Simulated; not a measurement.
One molecule, several partners

HF beside different partners, each pair relaxed from a docking trial to one local arrangement, named by its closest contact against the van der Waals radii; a more strongly bound one may exist. Pairs that react, share a proton or have a doubtful reference are left out. Counterpoise interaction energies from the frozen fragments; negative means bound. Gas-phase electronic energies, without zero-point energy, by CCSD(T) at an estimated basis limit (MP2 extrapolated from triple and quadruple zeta, plus CCSD(T) − MP2 in triple zeta); the program, def2-TZVPPD and QZVPPD, frozen cores, core potentials past krypton, on PBE0-D4/def2-TZVP structures. Extrapolation: Hartree–Fock as exp(−7.88 √X), correlation as X^−2.97.

```csv
partner,"closest contact, atom of HF first (Å)",interaction energy (kJ/mol)
OCS,H···O 1.92,?
H₂Te,H···Te 2.57,-17.3
C₂H₄ (SMILES C=C),H···C 2.20,-18.9
HBr,F···H 2.06,-9.5
CH₃NO (SMILES NC=O),H···O 1.61,-49.8
CO₂,H···O 1.93,-12.3
```

(1) What is the interaction energy with OCS? (Judge from chemistry; the value comes from the calculation.)

(2) Which of these pairs would not bind at these structures without electron correlation? (A judgement: the text doesn't fix the answer.)

The T1 diagnostic stays at or below 0.019. The filled d shells of Br, Te are correlated in sets not built for that, so values that involve them are less sure.

For scale, one of the runs: CCSD(T)/def2-TZVPPD, 222 basis functions, launched by `dft run in.yaml --threads 4 --pin off --events-out ev --progress --plain --max-ram 9574MiB`. Hardware: 4 CPU threads of an Arm Neoverse V1, shared host. Wall time 88 s; peak host memory 3.8 GiB.

Results:

(1) The calculation gives: -12.7 kJ/mol. It counts from the two fragments frozen as in the pair.

(2) Computed: None: Hartree–Fock already binds all of them.
